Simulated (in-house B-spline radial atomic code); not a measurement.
# Ionising Md²⁺ with different functionals

Computed with an all-electron radial atomic-structure program (B-spline basis): scalar-relativistic (spin-free X2C) Hamiltonian, Fermi nucleus of rms radius 5.89206 fm, spin-polarised at highest spin, spherical fractional occupations for the functionals, and exact exchange of hybrids averaged over the configuration. The ionisation energy is the difference of two self-consistent energies, [Rn] 5f13 → [Rn] 5f12, without Breit or QED terms; ε is the level of the shell that loses the electron (its least bound occupied spin orbital). There is no spin-orbit coupling in this Hamiltonian.

| method | rung | ΔSCF (eV) | -ε(5f) (eV) |
| --- | --- | --- | --- |
| PBE0 | global hybrid | 26.63 | 21.95 |
| B3LYP | global hybrid | 26.77 | 21.56 |
| TPSSh | global hybrid | ? | ? |
| BHandHLYP | global hybrid | 25.85 | 23.95 |
| r2SCAN0 | global hybrid | 26.55 | 21.89 |
| B97-1 | global hybrid | 26.67 | 21.55 |
| HSE06 | range-separated hybrid | 26.60 | 21.52 |
| wB97X | range-separated hybrid | 26.44 | 24.31 |
| CAM-B3LYP | range-separated hybrid | ? | ? |
| LC-wPBE | range-separated hybrid | 26.71 | 24.63 |

Question: What does CAM-B3LYP give?

Answer: ΔSCF 26.62 eV, and -ε(5f) = 23.41 eV.

Question: What does TPSSh give?

Answer: ΔSCF 26.85 eV, and -ε(5f) = 20.53 eV.

Question: Among the functionals, which spreads more, the ΔSCF values or the orbital energies?

Answer: The orbital energies: ΔSCF values span about 0.99 eV and the orbital energies 4.09 eV; here energy differences depend much less on the functional than eigenvalues do.

Question: How do they compare with the NIST value?

Answer: NIST lists 24.3 eV ± 0.4 (semi-empirical, ground level to ground level). Errors run from +1.55 to +2.55 eV. The correlated functionals all miss on the same side by more than they spread, so the cause is common to them (spin-orbit coupling, Breit-QED terms, multiplet and fine-structure energies, or a listed next ion that isn't the cheapest removal here) and closeness doesn't rank the functionals.

Run times: 10 timed runs behind this took 1.5 to 12 s of wall time each (median 1.9 s), on one thread (processor not recorded).
